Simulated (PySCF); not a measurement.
PySCF was given this input:
```python
from pyscf import gto, scf, dft

mol = gto.Mole()
mol.atom = '''
    C     2.325561   -0.208344    0.298120
    C     0.985036   -0.261612   -0.422231
    C    -0.008587   -1.388123   -0.113997
    O    -1.218555   -0.737354    0.071355
    C    -1.059256    0.607323    0.080895
    O    -1.863223    1.407836    0.372703
    O     0.227651    0.888728   -0.307408
    H     2.154781    0.014297    1.356817
    H     2.946343    0.601102   -0.086964
    H     2.857583   -1.150539    0.197078
    H     1.292348   -0.325329   -1.499647
    H    -0.143673   -2.146792   -0.906686
    H     0.269105   -1.961895    0.789491
'''
mol.basis = '3-21g'
mol.charge = 1
mol.spin = 1
mol.verbose = 3
mol.build()

mf = dft.UKS(mol)
mf.xc = 'm06'
mf.kernel()
```

What does this run give for the <S^2>, Mulliken (on the basis functions themselves) charges in atom order, number of basis functions, total energy, nuclear repulsion energy, HOMO energy?


```json
{
 "<S^2>": "0.754",
 "Mulliken (on the basis functions themselves) charges in atom order": "C1 -0.64, C2 -0.08, C3 -0.19, O4 -0.44, C5 1.02, O6 -0.34, O7 -0.40, H8 0.31, H9 0.32, H10 0.30, H11 0.41, H12 0.37, H13 0.37",
 "number_of_basis_functions": "75",
 "total_energy": "-379.0869 Eh",
 "nuclear_repulsion_energy": "320.6230 Eh",
 "HOMO energy": "-14.63 eV"
}
```

These values belong to the state on which the SCF converged, which isn't shown to be the lowest.
